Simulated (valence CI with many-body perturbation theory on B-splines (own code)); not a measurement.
# Questions on Fr16+

Method: valence CI with perturbative core correlation (CI+MBPT): three valence electrons over a frozen Dirac-Fock core [Xe] 4f14, radial functions for each j: 7 s, 7 p, 8 d, 6 f, 4 g, 1 h, with the one-electron correlation potential Σ1 (screened to all orders), the two-electron term Σ2, the three-electron term Σ3, Breit, model QED; selected single and double excitations, second order for the rest, scaled by the run's own slope (own B-spline code, finite nucleus).

No measured levels were compared; by estimate terms of the open shell hold to 2 to 4 % of their energy, and close levels can change places. Excitations out of the core, of the other parity, are not computed and may begin above about 64.3 eV (a cautious bound); beyond it only levels of the ground parity were kept, without lifetimes.

Levels are named by their leading jj configuration (3d3/2^4 stands for four electrons in 3d with j = 3/2), which in mixed levels can hold well under half, so a name can repeat and another be missing.

Rates and lifetimes use the calculated energies. Strong lines usually hold to 10 to 20 %, long lifetimes can be off by a factor of two.

(1) What is the ground level?

(2) What is the ionisation energy?

(3) Name the longest-lived excited levels whose lifetime is computed, and their main decay.

(4) How well does LS coupling describe the low levels?

Results:

(1) (5d3/2^3) J=3/2, composition 56 % 5d3 4F + 32 % 5d3 2D + 8 % 5d3 2P, g = 0.649.

(2) 350.07 eV; NIST lists 349 ± 3 eV (theoretical).

(3) (5d3/2^2 5d5/2) J=9/2 at 57296 cm⁻¹ lives 7.81 s, mostly by M1 to (5d3/2^2 5d5/2) J=7/2.

(4) Among the lowest 20 levels the leading LS term, summed over configurations, holds 60 % on average. For single configurations the figures are 60 % in LS and 92 % in jj coupling. Terms mix most in the J = 3/2 level at 50804 cm⁻¹, where the leading one holds 41 %.

Cost: the run behind this took 1.7 min (wall time) on one thread of Intel Xeon at 2.3 GHz. The host was shared, so the time is rough.
